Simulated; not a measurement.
A nudged elastic band was laid between two geometries of BF₂HS (5 atoms, charge 0, multiplicity 1).

The calculation used RKS B3LYP-D4/def2-SVPD.

```
movable images  : 5
climbing image  : yes
spring          : 5.0 eV/Å²
optimiser       : quadratic models (default)
start path      : through a guess of the saddle point
force threshold : 0.05 eV/Å
iteration limit : 60
end points      : relaxed
```

Initial state:

```xyz
5
Properties=species:S:1:pos:R:3
B -0.062 0.512 -0.169
F -0.222 0.993 1.058
S 0.219 -1.245 -0.501
H 0.179 -1.620 0.798
F -0.113 1.361 -1.186
```

Final state:

```xyz
5
Properties=species:S:1:pos:R:3
B 0.043 0.312 -1.221
F -0.148 -0.073 2.201
S 0.246 -1.255 -0.836
H -0.026 -0.526 1.394
F -0.115 1.542 -1.538
```

**Question.** What changes between the two ends?

**Answer.** Bonds broken: B1–F2, S3–H4. Bonds formed: F2–H4. BF2HS becomes BFS + FH.

**Question.** What energy profile does the band end with?

**Answer.** It converged. The highest image is number 3 of 0 to 6, 2.50 eV above the first end and 0.48 eV above the last; the last end lies 2.02 eV above the first. A vibrational analysis at the climbing image gives one clearly imaginary mode, 803i cm⁻¹: a first-order saddle point. The orbitals stay closed-shell, which can raise the energy where a bond breaks towards radicals; this wasn't checked here.

```csv
image,path coordinate (Å),energy (eV),B1–F2 (Å),S3–H4 (Å),F2–H4 (Å)
0,0.00,0.00,1.33,1.35,2.66
1,0.44,0.26,1.34,1.36,2.08
2,0.89,1.36,1.43,1.49,1.52
3,1.33,2.50,1.68,1.88,1.07
4,1.89,2.14,2.35,2.27,0.94
5,2.45,2.02,3.00,2.42,0.93
6,3.02,2.02,3.45,2.36,0.93
```

**Question.** What is the geometry of the highest image?

**Answer.** 
```xyz
5
Properties=species:S:1:pos:R:3
B -0.002 0.258 -0.494
F -0.139 0.370 1.174
S 0.256 -1.406 -0.704
H 0.025 -0.674 1.007
F -0.141 1.453 -0.983
```

**Question.** What are the harmonic wavenumbers there?

**Answer.** 803i, 336, 407, 457, 666, 779, 820, 1510, 1972 cm⁻¹.

Time of the run: 110 s on 2 threads of Arm Neoverse V2, on a shared host, peak memory 0.19 GiB.
